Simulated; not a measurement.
The gradient vanishes at this geometry of Ge(CH3)4.

```xyz
17

Ge     0.0018     0.0000    -0.0006
C     -0.0881     0.0000     1.9581
H     -1.1255     0.0000     2.2988
H      0.4057    -0.8847     2.3654
H      0.4057     0.8847     2.3654
C      1.8840     0.0000    -0.5769
H      2.5533     0.0000     0.2854
H      2.1051    -0.8837    -1.1782
H      2.1051     0.8837    -1.1782
C     -0.8988     1.5991    -0.6903
H     -0.8635     1.6194    -1.7816
H     -1.9460     1.6183    -0.3815
H     -0.4151     2.5039    -0.3162
C     -0.8988    -1.5991    -0.6903
H     -0.8635    -1.6194    -1.7816
H     -0.4151    -2.5039    -0.3162
H     -1.9460    -1.6183    -0.3815
```
Charge 0, spin multiplicity 1.

Question: A frequency calculation with PBE0/def2-TZVP, restricted follows. What does it show?

Answer: First-order saddle, 126i cm⁻¹. Vibrational wavenumbers (cm⁻¹): 126i, 128, 138, 139, 169, 169, 186, 190, 190, 563, 605, 606 (the lowest ones). The lowest imaginary mode moves mainly H8, H9, H7. Stepping along it and relaxing lowers the energy by 0.93 kcal/mol: the bonds are kept, in a shape that is tetrahedral (that point against this one: another conformation, C–Ge–C–H torsions 60° against 0/60°), and the point group is then Td (minimum).
